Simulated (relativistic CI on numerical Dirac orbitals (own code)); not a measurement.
## One change at a time: Cn XLVI

Base calculation: Dirac-Coulomb-Breit CI, KLI orbitals optimised for each configuration, model QED, unscaled Slater integrals.

CI space (outside the closed core [Kr] 4d10): 4f¹⁴5s²5p⁵, 4f¹⁴5s²5p⁴5d, 4f¹⁴5s5p⁶, 4f¹⁴5s²5p⁴5f, 4f¹⁴5s5p⁵5d, 4f¹⁴5s²5p⁴5g, 4f¹⁴5s5p⁵5f, 4f¹⁴5s²5p³5d5f, 4f¹⁴5s5p⁵5g, 4f¹⁴5s²5p⁴6s, 4f¹³5s²5p⁶, 4f¹⁴5s5p⁴5d², 4f¹⁴5p⁶5d. Double excitations out of closed p, d and f shells are left out; levels of such configurations are missing from the list, as are those of other unlisted configurations, and high levels can miss mixing partners.

Variants: (1) configuration mixing switched off. Shifts of the energy above 4f¹⁴5s²5p⁵ ²P°3/2, in eV, for the lowest level and the first level of each name with at least 55 % of one term (blank where a level changes its place among those of its configuration and J or its character, or is not in the variant):

```
               Level     Base    Δ(1)
   4f¹⁴5s²5p⁵ ²P°3/2    0.000   0.000
  4f¹⁴5s²5p⁴5d ²D3/2  174.697  +0.989
  4f¹⁴5s²5p⁴5d ⁴F9/2  206.726  +1.046
  4f¹⁴5s²5p⁴5d ²P1/2  210.900  +2.394
  4f¹⁴5s²5p⁴5d ²D5/2  218.533  +1.267
   4f¹⁴5s²5p⁵ ²P°1/2  262.304  +0.668
     4f¹⁴5s5p⁶ ²S1/2  379.333  +7.766
  4f¹⁴5s²5p⁴5d ⁴D1/2  420.119  +1.536
 4f¹⁴5s²5p⁴5f ⁴D°1/2  426.031  +0.262
  4f¹⁴5s²5p⁴5d ²G7/2  428.450  +2.038
4f¹⁴5s²5p⁴5f ⁴G°11/2  436.394  -0.409
 4f¹⁴5s²5p⁴5f ²F°7/2  443.984  -0.294
  4f¹⁴5s²5p⁴5d ²G9/2  470.867  +1.847
  4f¹⁴5s²5p⁴6s ⁴P5/2  527.589  -0.620
  4f¹⁴5s²5p⁴6s ²P3/2  530.572  -0.568
  4f¹⁴5s²5p⁴6s ²S1/2  537.241  -0.604
  4f¹⁴5s5p⁵5d ⁴P°1/2  540.650  -0.649
  4f¹⁴5s5p⁵5d ²P°1/2  560.859  -1.497
  4f¹⁴5s5p⁵5d ²F°5/2  562.024  -1.361
  4f¹⁴5s5p⁵5d ⁴F°9/2  585.326  -0.067
```

At this charge energies of transitions that change n are usually good to better than 1 %, and those within a shell (Δn = 0) to a few per cent.

Ionisation energy from the two ground configurations alone: base 1884.29 eV.

LS names give the leading component of a level, which can be under half, so a name can repeat, a term be missing and a line seem to break the LS rules.

Of two timed runs behind this, the shorter took 0.93 s of wall time and the longer 0.94 s, on one thread of Arm Neoverse V2. The hosts were shared with other jobs.
